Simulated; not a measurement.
Results of a calculation; reference values are marked as such.
Ionisation of the mendelevium ion Md3+, [Rn] 5f12, to [Rn] 5f11 as the strength of local exchange is varied. Level of theory: scalar-relativistic Kohn-Sham, Slater X-alpha exchange (alpha = 2/3 is LDA exchange), no correlation, spin-polarised, spherical densities, finite nucleus; open shells are filled with parallel spins first (spin-orbit coupling, left out, can overturn this in heavy ions); Fermi nuclear charge, rms radius 5.89 fm (estimated from 0.836 A^(1/3) + 0.57 fm) (a radial shooting solver on a logarithmic mesh with Libxc functionals).

| alpha | E(Md3+) (hartree) | exchange (hartree) | IE (eV) | -e of the level emptied (eV) | <r> of it (bohr) |
|---|---|---|---|---|---|
| 0.557 | -35490.5480 | -443.4859 | 38.825 | 30.832 (5f) | 1.059 |
| 0.573 | -35503.4157 | -456.3987 | 39.254 | 31.233 (5f) | 1.056 |
| 0.582 | -35510.6560 | -463.6664 | 39.497 | 31.460 (5f) | 1.055 |
| 0.667 | -35579.1126 | -532.4562 | 41.829 | 33.648 (5f) | 1.040 |
| 0.786 | -35675.1838 | -629.2184 | 45.217 | 36.845 (5f) | 1.021 |
| 0.894 | -35762.6085 | -717.4964 | 48.414 | 39.878 (5f) | 1.004 |
| 0.978 | -35830.7593 | -786.4593 | 50.979 | 42.320 (5f) | 0.9920 |
| 1.001 | -35849.4430 | -805.3881 | 51.693 | 43.001 (5f) | 0.9888 |

NIST Atomic Spectra Database: 40.0 +/- 0.4 eV (semi-empirical). The Delta-SCF value meets it near alpha = 0.60. Open shells are spherical and high-spin; term and fine-structure splittings are not resolved. Spin-orbit splitting is averaged out at the scalar-relativistic level.

Time and hardware: 16 timed runs behind this needed 0.66 to 0.76 s of wall time each (median 0.71 s), on one thread (processor not recorded).
